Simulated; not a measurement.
Results of a calculation; reference values are marked as such.
Hs II, configuration [Rn] 5f14 6d5 7s2. Level of theory: Dirac Kohn-Sham, BLYP, spin-unpolarised, spherical densities, finite nucleus; open shells fill j = l - 1/2 first; Fermi nuclear charge, rms radius 5.97 fm (estimated from 0.836 A^(1/3) + 0.57 fm) (a radial shooting solver on a logarithmic mesh with Libxc functionals).

X-ray form factor f0, the Fourier transform of the density (f0(0) = 107):

sin(theta)/lambda (1/angstrom)  f0 (electrons)
0.05                                   105.718
0.1                                    102.291
0.15                                    97.629
0.2                                     92.550
0.25                                    87.514
0.3                                     82.702
0.4                                     73.926
0.5                                     66.328
0.6                                     59.882
0.8                                     49.923
1                                       42.798
1.25                                    36.313
1.5                                     31.311
2                                       23.477

Cost: the calculation behind this needed 0.21 s of wall time on one thread (processor not recorded).
